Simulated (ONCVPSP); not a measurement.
Ho (Z = 67): ONCV pseudisation with PBE, scalar-relativistic reference atom.

holmium (Ho), optimised norm-conserving Vanderbilt (ONCV), made with ONCVPSP 4.0.1 (PBE, scalar-relativistic). Core [Kr], reference 4d10 4f11 5s2 5p6 6s2. Waves: 5s+6s: rc 2.50 bohr, ncon 4, nbas 8, qcut 4.7 1/bohr, 2 projectors; 5p: rc 2.25 bohr, ncon 3, nbas 7, qcut 5 1/bohr, 2 projectors, debl 1.1 Ha; 4d: rc 0.90 bohr, ncon 3, nbas 8, qcut 16.6 1/bohr, 2 projectors, debl 1.1 Ha; 4f: rc 1.30 bohr, ncon 4, nbas 9, qcut 12.7 1/bohr, 2 projectors, debl 1 Ha. Local part: polynomial inside 0.70 bohr (lpopt 5, dvloc0 -1 Ha). Core correction: Teter function fitted to the true core (icmod 2), fcfact 0.15.

In the d channel the program set the typed energies aside and used -5.849, 0.250 Ha.

All-electron outer shells of the reference configuration (PBE, scalar-relativistic, ld1.x):

```
shell  level (eV)  outermost node (bohr)  outermost maximum (bohr)
   4d     -159.15                   0.25                      0.53
   5s      -50.38                   0.61                      1.14
   5p      -25.87                   0.66                      1.29
   6s       -3.79                   1.55                      3.43
   4f       -3.14                      –                      0.53
```

Problem. Does the generator finish with these settings?

Solution. Yes, a potential is produced and its reference levels are reproduced.

Problem. Estimate the cutoffs (Ha) at which the residual kinetic energy of the hardest occupied pseudo-wave falls to 1 and 0.1 mHa per electron.

Solution. 108 Ha and 121 Ha.

Problem. Does the potential have ghost states?

Solution. Ghosts flagged at negative energy: s at -495.4 eV, p at -198.0 eV; no localised positive-energy state flagged. A true bound ghost makes a file unfit for plane-wave use.

Problem. Which valence shell sets the plane-wave cutoff?

Solution. 4d: 108 Ha for 1 mHa per electron, against 72 Ha for 4f.

Tests left out (the all-electron energies of this program are off by 10 to 40 meV for near-neutral 4f atoms).

Time and hardware: the ONCVPSP run behind this took 4.7 s of wall time on one thread (processor not recorded).
